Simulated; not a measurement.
Calculated with an electronic-structure code (gas phase, PBE0-D4/def2-TZVP geometries, no zero-point term in ΔE). CBS: MP2 limit from def2 TZ/QZ plus the TZ coupled-cluster correction, frozen cores. DFT in def2-TZVPP. For Ge outer-core shells are correlated without core-valence functions, which leaves a few kJ/mol of doubt a bond. Scalar relativity is left out up to krypton.

Reaction (formal exchange of groups at a Ge–Al bond): `[F][GeH2][AlH2]` + `N#CCC(F)(F)F` → `[F][GeH2][C](F)(F)F` + `N#C[CH2][AlH2]`

Problem. Is it downhill or uphill in electronic energy at CCSD(T)/CBS, and by how much? (An estimate is asked.)

Solution. Computed: Uphill: ΔE = +0.22 eV.

Problem. What do these levels give: revPBE-D4, B97M-V, BHLYP-D4, revPBE, PBE0, MP2/def2-SVP? (Best estimate.)

Solution. The program gave: revPBE-D4 0.13, B97M-V 0.20, BHLYP-D4 0.23, revPBE 0.15, PBE0 0.24, MP2/def2-SVP 0.28 eV.

Largest T1 diagnostic among the species: 0.013.

From PBE to PBE0 (25 % exact exchange), in def2-TZVPP and without D4, ΔE moves by +0.07 eV. Leaving LDA and LC-ωPBE aside and taking each functional with its dispersion term where it has one, the values, not all of them listed here, spread over 0.15 eV, from BLYP-D4 to BHLYP-D4. LDA lies +0.06 eV from PBE without D4. In def2-TZVPP, CCSD(T) changes the Hartree–Fock value by −0.12 eV (the triples alone add −0.03 eV) and MP2 changes it by −0.20 eV.

Wall-clock times of runs on species here (7 to 9 atoms): BLYP-D4/def2-TZVPP single point (4 runs), 1.5 to 2.7 s each on 2 to 4 threads; PBE0-D4/def2-TZVP vibrational analysis (4 runs), 67 s to 2.3 min each on 2 to 4 threads, plus one NVIDIA H100 GPU for one of the runs. They ran on various AMD EPYC and Arm Neoverse processors. The hosts and some GPUs were shared with other jobs. The program was a development build.
